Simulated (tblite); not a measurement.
C₃H₅ClF₂O₃S.
Cartesian coordinates in Å at the GFN2-xTB level; atoms count from 1:
```xyz
15
C3H5ClF2O3S angstrom
C      2.6520    0.2192   -0.1077
O      1.3855    0.8253    0.0314
C      0.3398   -0.0997    0.1138
C     -0.9730    0.6297    0.2639
F     -1.0840    1.3555    1.3799
F     -1.2983    1.4111   -0.7695
S     -2.2946   -0.6793    0.3622
O     -2.3309   -1.3655   -0.8846
O     -2.0844   -1.4307    1.5530
Cl    -3.9823    0.3849    0.5606
H      2.8785   -0.4221    0.7507
H      2.7062   -0.3745   -1.0265
H      3.3681    1.0359   -0.1545
H      0.2667   -0.7193   -0.7946
H      0.4463   -0.7625    0.9877
```

All values are computed: GFN2-xTB (tblite) harmonic vibrations without scaling, gas phase. Errors from tens to a few hundred cm⁻¹ against measured bands are possible. One conformer, not necessarily the lowest.

Harmonic wavenumbers (cm⁻¹): 28.6, 56.9, 69.5, 79.2, 139.1, 142.0, 228.5, 230.3, 252.8, 296.5, 308.5, 335.4, 339.9, 393.6, 489.9, 525.6, 533.4, 775.3, 914.7, 947.0, 1005.0, 1114.5, 1116.5, 1138.5, 1147.2, 1165.2, 1210.1, 1212.1, 1303.0, 1321.3, 1399.0, 1448.0, 1458.6, 1476.2, 2861.6, 2885.9, 2927.1, 2942.4, 3044.1.

A = 1973, B = 616.9, C = 571.6 MHz; mass 193.962 u (most abundant isotopes); point group Cs, symmetry number 1.

Problem. What is the zero-point energy?

Solution. Half the sum of the wavenumbers: 19632 cm⁻¹ = 56.13 kcal/mol.

Problem. What is S at 350 K and 1 bar for an ideal gas of classical rigid rotors and harmonic oscillators?

Solution. Translation 42.52, rotation 30.99, vibration 44.35: S = 117.9 cal/(mol K).

Problem. And Cp and H(350 K) − H(0)?

Solution. Cp = 44.71 cal/(mol K), of which vibrations give 36.76 (their classical limit is 39 R = 77.5); H(350 K) − H(0) = 10.27 kcal/mol without the zero-point energy, 7.49 from vibrations.

Problem. What must be added to the electronic energy to get the Gibbs energy at 350 K and 1 bar?

Solution. ZPE + [H(350 K) − H(0)] − T·S = 56.13 + 10.27 − 41.25 = 25.15 kcal/mol.

Problem. How do the functions run with temperature in this model?

Solution. 
```
 T (K)  S (cal/(mol K))  Cp (cal/(mol K))  H − H(0) (kcal/mol)  G − H(0) (kcal/mol)  ln q(vib)
    50             63.7              15.7                 0.57                -2.61       1.09
   100             76.9              22.9                 1.54                -6.15       2.95
298.15            111.0              41.0                 8.05               -25.05       9.92
373.15            120.8              46.3                11.32               -33.74      12.26
   500            135.4              54.0                17.71               -50.02      15.92
   750            159.5              64.3                32.60               -86.99      22.33
  1000            178.9              70.5                49.50              -129.36      27.91
```

q(vib) and H(0) count from the zero-point level.

Problem. Blend soft modes into free rotors: weight 1/[1 + (100 cm⁻¹/ν̃)⁴] for the oscillator and the rest for a rotor with moment μB/(μ + B), μ = h/(8π²ν), B = 10⁻⁴⁴ kg m². What vibrational entropy results?

Solution. 39.44 cal/(mol K) in place of 44.35, which changes −T·S at 350 K by +1.72 kcal/mol.

Problem. Which modes carry the vibrational entropy at 350 K?

Solution. 28.6 cm⁻¹: 6.24; 56.9 cm⁻¹: 4.88; 69.5 cm⁻¹: 4.48; 79.2 cm⁻¹: 4.23; 139.1 cm⁻¹: 3.12; 142.0 cm⁻¹: 3.08 cal/(mol K); the other 33 give 18.31 together.

Hindered rotation and anharmonicity are outside this model. Other conformers, if any are populated, would add a mixing term that is left out.
